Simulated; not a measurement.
Q: All-electron atom: Ac2+ in [Rn] 7s1 (the NIST ground configuration). Method: Dirac Kohn-Sham, PBE, spin-unpolarised, spherical densities, point nucleus; computed with a radial shooting solver on a logarithmic mesh with Libxc functionals. Some entries of the table are withheld. Estimate them.

orbital,occ.,eigenvalue (eV),<r> (bohr),r(max) (bohr)
1s1/2,2,-106905.3,0.01432,0.008600
2s1/2,2,-19725.10,0.05941,0.05100
2p1/2,2,(1),0.04832,(2)
2p3/2,4,(3),0.05815,(4)
3s1/2,2,-4928.140,0.1545,0.1438
3p1/2,2,-4597.930,0.1455,0.1334
3p3/2,4,-3855.452,0.1632,0.1504
3d3/2,4,-3328.126,0.1410,(5)
3d5/2,6,-3175.043,0.1463,(6)
4s1/2,2,(7),0.3374,0.3208
4p1/2,2,-1087.830,0.3365,0.3172
4p3/2,4,-897.6426,0.3724,0.3507
4d3/2,4,-662.1879,0.3710,0.3393
4d5/2,6,-626.9513,0.3819,0.3491
4f5/2,6,-318.4425,0.3761,0.3000
4f7/2,8,-309.5679,0.3817,0.3043
5s1/2,2,-275.6895,0.7147,0.6750
5p1/2,2,-220.4424,0.7480,0.6978
5p3/2,4,-177.7918,0.8280,0.7699
5d3/2,4,(8),0.9447,0.8439
5d5/2,6,(9),0.9742,0.8684
6s1/2,2,-54.2979,1.596,1.464
6p1/2,2,-38.8798,1.790,1.609
6p3/2,4,-31.9683,2.008,1.798
7s1/2,1,-14.6402,3.708,3.407
6d3/2,0,-14.6127,2.851,(10)
6d5/2,0,-14.0356,2.949,(11)
7p1/2,0,-11.0720,4.342,3.981
7p3/2,0,-9.9263,4.754,4.403

A: 
(1) 2p1/2 eigenvalue (eV): -18995.50
(2) 2p1/2 r(max) (bohr): 0.03671
(3) 2p3/2 eigenvalue (eV): -15744.07
(4) 2p3/2 r(max) (bohr): 0.04527
(5) 3d3/2 r(max) (bohr): 0.1160
(6) 3d5/2 r(max) (bohr): 0.1206
(7) 4s1/2 eigenvalue (eV): -1234.846
(8) 5d3/2 eigenvalue (eV): -97.4628
(9) 5d5/2 eigenvalue (eV): -91.2893
(10) 6d3/2 r(max) (bohr): 2.409
(11) 6d5/2 r(max) (bohr): 2.495

Run time: the run behind this took 0.29 s of wall time on one thread (processor not recorded).
